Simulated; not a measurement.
Species: the thulium ion Tm34+. Configuration: [Ar] 3d9 4s2 4p5 4d1 (not the ground configuration).

Method: Dirac Kohn-Sham, BLYP, spin-unpolarised, spherical densities, finite nucleus; open shells are shared between the two j in proportion to 2j + 1; Fermi nuclear charge, rms radius 5.2256 fm; computed with a radial shooting solver on a logarithmic mesh with Libxc functionals.

Energy parts (hartree):
part                       energy
total                 -12878.9477
kinetic                14335.5343
electron-nucleus      -29979.8724
Hartree                 2997.1082
exchange-correlation    -231.7179

Orbitals (lengths in bohr, moments of r in powers of bohr; <r^-3> diverges for s and p1/2):
| orbital | occ. | eigenvalue (hartree) | <r^2> | <1/r> | <r^-3> | <r> |
|---|---|---|---|---|---|---|
| 1s1/2 | 2 | -2229.463 | 0.0005486 | 79.07 | - | 0.02001 |
| 2s1/2 | 2 | -420.3390 | 0.008435 | 19.08 | - | 0.08420 |
| 2p1/2 | 2 | -403.3422 | 0.006072 | 19.04 | - | 0.06999 |
| 2p3/2 | 4 | -367.2501 | 0.007279 | 16.44 | 12850 | 0.07735 |
| 3s1/2 | 2 | -133.1131 | 0.05395 | 7.107 | - | 0.2171 |
| 3p1/2 | 2 | -125.7934 | 0.04960 | 7.026 | - | 0.2066 |
| 3p3/2 | 4 | -117.8673 | 0.05582 | 6.359 | 2940 | 0.2196 |
| 3d3/2 | 3.6 | -105.6622 | 0.04324 | 6.242 | 504.6 | 0.1923 |
| 3d5/2 | 5.4 | -103.9045 | 0.04493 | 6.081 | 439.7 | 0.1963 |
| 4s1/2 | 2 | -60.01940 | 0.2212 | 3.360 | - | 0.4436 |
| 4p1/2 | 1.66667 | -56.92139 | 0.2206 | 3.292 | - | 0.4414 |
| 4p3/2 | 3.33333 | -54.47905 | 0.2403 | 3.071 | 924.1 | 0.4610 |
| 4d3/2 | 0.4 | -49.46003 | 0.2324 | 2.957 | 153.9 | 0.4508 |
| 4d5/2 | 0.6 | -48.93041 | 0.2380 | 2.904 | 133.4 | 0.4563 |
| 5s1/2 | 0 | -34.10087 | 0.6642 | 1.905 | - | 0.7712 |
| 5p1/2 | 0 | -32.65363 | 0.6805 | 1.865 | - | 0.7791 |
| 5p3/2 | 0 | -31.64046 | 0.7275 | 1.768 | 386.4 | 0.8059 |

The highest occupied level is 4d5/2 at -1331.5 eV. The electron density at the nucleus is 9.521e+05 e/bohr^3.

Run time: the calculation behind this took 0.15 s on one thread (processor not recorded).
